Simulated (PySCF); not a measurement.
**15N chemical shifts**

[PySCF 2.14: geometry: GFN2-xTB; shieldings: GIAO PBE0/pcSseg-1; non-relativistic Hamiltonian; fast rotation and ring inversion assumed for equivalent nuclei; isolated molecule; a single conformation]

Shieldings were converted by a linear fit to measured shifts: 15N: δ = -148.07 − 0.921σ (rms 6.3 ppm, 71 shifts vs CH3NO2, solution or neat liquid). A few per cent of atoms miss by over 2 rms, more outside the fitted compound classes.

Q: Give the 15N shifts of `CCN(C)C`, `CNc1ccoc1C`.

A: 
```tsv
compound	environment	δ (ppm)
CCN(C)C	amine nitrogen	-350.3
CNc1ccoc1C	aniline-type nitrogen	-344.8
```

Q: Match the shifts -35.0, -253.6, -336.2, -360.9 ppm to `CCCCN`, `CNC(C)C`, `C=N/C=C\CC(C)=O`, `CC1=C[C@H](NC=O)C1`.

A: -35.0: C=N/C=C\CC(C)=O (imine nitrogen); -253.6: CC1=C[C@H](NC=O)C1 (amide-type nitrogen); -336.2: CNC(C)C (amine nitrogen); -360.9: CCCCN (amine nitrogen).

Run times: 6 timed runs behind this (PBE0/pcSseg-1 NMR shielding; inputs of 16 to 17 atoms) took 12 to 48 s of wall time each (median 19 s), on one thread of Arm Neoverse V2 or Intel Xeon Platinum 8488C (where recorded). Some hosts were shared, so the times are rough.
